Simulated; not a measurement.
`C[SiH](N)[GaH2]` + `[BH2][GeH2][Cl]` → `C[BH][GeH2][Cl]` + `N[SiH2][GaH2]`  (formal exchange of groups at a C–Si bond)

Gas-phase electronic energies from the program, PBE0-D4/def2-TZVP geometries. CCSD(T)/CBS adds triple-zeta CCSD(T) − MP2 to the extrapolated MP2 energy (def2 sets, frozen cores). Functionals use def2-TZVPP. B3LYP here is the variant with VWN-RPA as its local correlation; programs differ in this. For Ga, Ge outer-core shells are correlated without core-valence functions, which leaves a few kJ/mol of doubt a bond. Scalar relativity is left out up to krypton. One conformer a species, not always the lowest.

```json
{"level": "PBE-D4", "ΔE (kcal/mol)": "-5.7", "difference from CCSD(T)/CBS": "-1.9"}
{"level": "r2SCAN-D4", "ΔE (kcal/mol)": "-5.1", "difference from CCSD(T)/CBS": "-1.3"}
{"level": "PBE0-D4", "ΔE (kcal/mol)": "-5.1", "difference from CCSD(T)/CBS": "-1.3"}
{"level": "B3LYP-D4", "ΔE (kcal/mol)": "-4.6", "difference from CCSD(T)/CBS": "-0.8"}
{"level": "ωB97X-V", "ΔE (kcal/mol)": "-4.3", "difference from CCSD(T)/CBS": "-0.5"}
{"level": "ωB97M-V", "ΔE (kcal/mol)": "-4.5", "difference from CCSD(T)/CBS": "-0.7"}
{"level": "B2PLYP", "ΔE (kcal/mol)": "-4.4", "difference from CCSD(T)/CBS": "-0.6"}
{"level": "PBE", "ΔE (kcal/mol)": "-5.9", "difference from CCSD(T)/CBS": "-2.1"}
{"level": "r2SCAN", "ΔE (kcal/mol)": "-5.2", "difference from CCSD(T)/CBS": "-1.4"}
{"level": "PBE0", "ΔE (kcal/mol)": "-5.3", "difference from CCSD(T)/CBS": "-1.5"}
{"level": "B3LYP", "ΔE (kcal/mol)": "-5.0", "difference from CCSD(T)/CBS": "-1.2"}
{"level": "HF/def2-TZVPP", "ΔE (kcal/mol)": "-3.2", "difference from CCSD(T)/CBS": "0.6"}
{"level": "MP2/def2-TZVPP", "ΔE (kcal/mol)": "-3.6", "difference from CCSD(T)/CBS": "0.2"}
{"level": "SCS-MP2/def2-TZVPP", "ΔE (kcal/mol)": "-3.3", "difference from CCSD(T)/CBS": "0.5"}
{"level": "CCSD/def2-TZVPP", "ΔE (kcal/mol)": "-3.6", "difference from CCSD(T)/CBS": "0.2"}
{"level": "CCSD(T)/def2-TZVPP", "ΔE (kcal/mol)": "-3.7", "difference from CCSD(T)/CBS": "0.1"}
{"level": "HF/def2-QZVPP", "ΔE (kcal/mol)": "-3.1", "difference from CCSD(T)/CBS": "0.7"}
{"level": "MP2/def2-QZVPP", "ΔE (kcal/mol)": "-3.6", "difference from CCSD(T)/CBS": "0.2"}
{"level": "SCS-MP2/def2-QZVPP", "ΔE (kcal/mol)": "-3.3", "difference from CCSD(T)/CBS": "0.5"}
{"level": "HF/CBS(def2)", "ΔE (kcal/mol)": "-3.1", "difference from CCSD(T)/CBS": "0.7"}
{"level": "MP2/CBS(def2)", "ΔE (kcal/mol)": "-3.6", "difference from CCSD(T)/CBS": "0.2"}
{"level": "CCSD/CBS(def2)", "ΔE (kcal/mol)": "-3.6", "difference from CCSD(T)/CBS": "0.2"}
{"level": "CCSD(T)/CBS", "ΔE (kcal/mol)": "-3.8", "difference from CCSD(T)/CBS": "0"}
```

Largest T1 diagnostic among the species: 0.012.

CCSD(T)/CBS has its own doubt, a few kJ/mol and more with outer-core shells, so smaller differences from it don't rank the levels.

Wall times of runs on species here (7 to 12 atoms): PBE-D4/def2-TZVPP single point (4 runs), 2.1 to 3.1 s each; B3LYP-D4/def2-TZVPP single point (4 runs), 3.9 to 6.5 s each; wB97X-V/def2-TZVPP single point (4 runs), 7 to 11 s each; wB97M-V/def2-TZVPP single point (4 runs), 9.5 to 16 s each; PBE0-D4/def2-TZVP relaxation (4 runs), 19 to 64 s each; PBE0-D4/def2-TZVP vibrational analysis (3 runs), 81 s to 2.8 min each. They ran on 2 to 4 threads of Arm Neoverse V1 or Arm Neoverse V2. The hosts were shared with other jobs. The program was a development build.
